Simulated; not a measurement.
Reactions of ClH7OSi3 (`O[SiH2][SiH2][SiH2]Cl`).

Isolated molecules relaxed with PBE0-D4/def2-TZVP; ΔE leaves out vibrations. CCSD(T)/CBS adds triple-zeta CCSD(T) − MP2 to the extrapolated MP2 energy (def2 sets, frozen cores). This one scheme is used for every species. Functionals use def2-TZVPP. For Ge, Se outer-core shells are correlated without core-valence functions, which leaves a few kJ/mol of doubt a bond. Scalar relativity is left out up to krypton. Each species was taken in one conformer, which may not be the lowest. Close contacts that the SMILES don't draw, and that count in the energies: Cl···B 2.10 Å in `B[SiH2][SiH2][SiH2]Cl`.

| reaction | PBE-D4 (eV) | B2PLYP (eV) | HF/CBS(def2) (eV) | CCSD(T)/CBS(def2) (eV) |
| --- | --- | --- | --- | --- |
| `O[SiH2][SiH2][SiH2]Cl` + BH₃ → `B[SiH2][SiH2][SiH2]Cl` + H₂O | 0.29 | 0.85 | 1.55 | 0.66 |
| `O[SiH2][SiH2][SiH2]Cl` + `N[SiH3]` → `[SiH3]N[SiH2]Cl` + `O[SiH2][SiH3]` | -0.52 | -0.74 | -0.89 | -0.72 |
| `O[SiH2][SiH2][SiH2]Cl` + `O=CO` → `O=CO[SiH2][SiH2]O` + `[SiH3]Cl` | -0.63 | -0.91 | -1.09 | -0.88 |
| `O[SiH2][SiH2][SiH2]Cl` + `C[SiH2]O` → `O[SiH2]C[SiH2]O` + `[SiH3][SiH2]Cl` | -0.13 | -0.25 | -0.28 | -0.27 |
| `O[SiH2][SiH2][SiH2]Cl` + `CSC` → `CSC[SiH2]O` + `[SiH3][SiH2]Cl` | 0.05 | -0.05 | -0.05 | -0.08 |
| `O[SiH2][SiH2][SiH2]Cl` + `O[SiH2]O` → `O[SiH2]O[SiH2]Cl` + `O[SiH2][SiH3]` | -0.94 | -1.24 | -1.51 | -1.20 |
| `O[SiH2][SiH2][SiH2]Cl` + `B1CN1` → `Cl[SiH2]B1CN1` + `O[SiH2][SiH3]` | 0.13 | 0.06 | 0.03 | 0.08 |
| `O[SiH2][SiH2][SiH2]Cl` + `C#[C][GeH2][OH]` → `O[SiH2]C#[C][GeH2][OH]` + `[SiH3][SiH2]Cl` | -0.37 | -0.57 | -0.67 | -0.51 |
| `O[SiH2][SiH2][SiH2]Cl` + H₂Se → `O[SiH2][SiH2][SeH]` + `[SiH3]Cl` | -0.53 | -0.65 | -0.71 | -0.65 |
| `O[SiH2][SiH2][SiH2]Cl` + `O[SiH3]` → `O[SiH2][SiH2]O[SiH3]` + `[SiH3]Cl` | -0.69 | -0.99 | -1.25 | -0.94 |

Largest T1 diagnostic: 0.016, for `O=CO`.

Wall times of runs on species here (3 to 13 atoms): PBE-D4/def2-TZVPP single point (25 runs), 0.25 to 4.2 s each on 2 to 4 threads, plus one NVIDIA H100 GPU for 3 of the runs; PBE0-D4/def2-TZVP vibrational analysis (20 runs), 0.8 s to 4.8 min each on 2 to 4 threads. They ran on various AMD EPYC, Arm Neoverse and Intel Xeon processors (where recorded). Some hosts and some GPUs were shared, so the times are rough. The program was a development build.
